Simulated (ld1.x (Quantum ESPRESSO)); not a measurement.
## Pseudopotential generation for Es: PAW, PBEsol, scalar-relativistic.

einsteinium (Es), PAW, made with ld1.x (Quantum ESPRESSO) 7.5 (PBEsol, scalar-relativistic). Core [Xe] 4f14 5d10, reference 5f11 6s2 6p6 6d0 7s2 7p0. Waves: 6s (bound): rcut 1.65, rcutus 1.90 bohr; 7s (bound): rcut 1.65, rcutus 1.90 bohr; 6p (bound): rcut 2.55, rcutus 3.40 bohr; 7p (bound, empty): rcut 2.55, rcutus 3.40 bohr; 6d (bound, empty): rcut 3.45, rcutus 4.75 bohr; 6d channel at 0.8 Ry: rcut 3.45, rcutus 4.75 bohr; 5f (bound): rcut 1.50, rcutus 1.70 bohr; 5f channel at 0.85 Ry: rcut 1.50, rcutus 1.70 bohr. Local part: all-electron potential smoothed inside 3.05 bohr (lloc = -1). Core correction: Bessel-smoothed model core inside 0.95 bohr. Augmentation charge: PSQ, inside the norm-conserving radii.

All-electron outer shells of the reference configuration (PBEsol, scalar-relativistic, ld1.x):

```
shell  level (eV)  outermost node (bohr)  outermost maximum (bohr)
   5p     -272.03                   0.36                      0.62
   5d     -131.42                   0.38                      0.69
   6s      -58.25                   0.67                      1.17
   6p      -24.59                   0.77                      1.43
   5f       -4.56                   0.38                      0.84
   7s       -4.04                   1.53                      3.25
   7p       -0.82                   2.02                      4.98
   6d       -0.64                   0.93                      2.41
```

**Question.** Does the generator finish with these settings?

**Answer.** Yes, a potential is produced and its reference levels are reproduced.

**Question.** Is the overlap operator S = 1 + Σ q|β⟩⟨β| positive definite (Bessel basis up to 400 Ry)?

**Answer.** No: its lowest eigenvalue is -0.015, in the p channel, so the generalised eigenproblem breaks down once the basis is large enough.

Its largest configuration-test error is -7.9 meV (5f11 6s2 6p6 6d0 7s0 7p0). Test run stopped at test 3 of 7 (negative rho).

The ghost test of this file was not conclusive. Its overlap operator is not positive definite in a basis up to 400 Ry (lowest eigenvalue p -0.01), so the file is unfit for use: the generalised eigenproblem breaks down once the basis is large enough, and its test numbers describe a broken file.

The run behind this took 2.3 s on one thread (processor not recorded).
